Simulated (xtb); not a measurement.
C$_{6}$H$_{5}$CuO, singlet, at a GFN2-xTB geometry (such geometries of metal compounds can be far from the true shape).

xtb was given this input:
```
$ xtb mol.xyz --gfn 2 --etemp 5000 --json

# file mol.xyz
13

Cu     0.18570993     0.08131519     0.31045826
C     -1.69158748    -0.52365510    -0.52738324
C     -0.70150524    -1.47033567    -0.87167620
C      0.28648960    -0.81046375    -1.63550854
C     -0.09297826     0.54404009    -1.76328993
C     -1.31549713     0.72129759    -1.07843083
H     -2.61114127    -0.73229888    -0.00827553
H     -0.73605161    -2.52519129    -0.66032254
H      1.13508477    -1.27547793    -2.10692370
H      0.41642099     1.28977982    -2.34892538
H     -1.89887404     1.62548294    -1.05188948
O      1.63071372     0.71402643     2.72612537
C      1.05895574     0.46367574     1.77029609
```

Problem. What does this run give for the total energy (a free energy at this electronic temperature), partial charges in atom order, HOMO-LUMO gap?

Solution. 
```yaml
total energy (a free energy at this electronic temperature): -23.2676 Eh
partial_charges_in_atom_order: Cu1 0.23, C2 -0.06, C3 -0.06, C4 -0.06, C5 -0.06, C6 -0.06, H7 0.02, H8 0.02, H9 0.02, H10 0.02, H11 0.02, O12 -0.11, C13 0.09
HOMO-LUMO gap: 2.41 eV
```
